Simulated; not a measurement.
Results of a calculation; reference values are marked as such.
All-electron atom: Th II in [Rn] 5f(up 0.5, down 0.5) 6d(up 1, down 1) (fractional occupations, a model configuration). Level of theory: scalar-relativistic Kohn-Sham, r2SCAN, spin-polarised, spherical densities, finite nucleus; meta-GGA in the generalised Kohn-Sham scheme; Fermi nuclear charge, rms radius 5.7848 fm (a radial shooting solver on a logarithmic mesh with Libxc functionals).

Local quantities along the radius. ELF = 1/(1 + alpha^2) is the electron localisation function; alpha = (tau - tau_W)/tau_unif compares the Pauli kinetic energy density with that of the uniform gas (summed over spins). tau is taken from the large components.

```
   r/bohr * ELF (the largest magnitude, 1, reaches the edge; | marks zero)
  0.00104 |                                                      *
 0.001432 |                                                      *
 0.001957 |                                                      *
 0.002673 |                                                      *
 0.003652 |                                                      *
 0.004989 |                                                      *
 0.006815 |                                                     *
 0.009386 |                                                 *
  0.01282 |                                    *
  0.01752 |                   *
  0.02393 |                    *
  0.03269 |                                  *
  0.04466 |                                        *
  0.06151 |                           *
  0.08403 |                   *
   0.1148 |                                   *
   0.1568 |                                *
   0.2143 |                *
   0.2927 |                                    *
   0.4031 |                                 *
   0.5507 |                *
   0.7523 |                                  *
    1.028 |                          *
    1.404 |                    *
    1.934 |                                   *
    2.642 |                     *
    3.609 |    *
     4.93 |*
    6.736 *
    9.202 *
```

On this mesh the ELF has minima near r = 0.021, 0.072, 0.21, 0.55, 1.2 bohr, which separate the shells, and maxima near 0.045 (0.74), 0.13 (0.71), 0.34 (0.72), 0.75 (0.64), 1.9 (0.65).

The run behind this took 0.41 s of wall time on one thread of Arm Neoverse N1. The host was shared, so the time is rough.
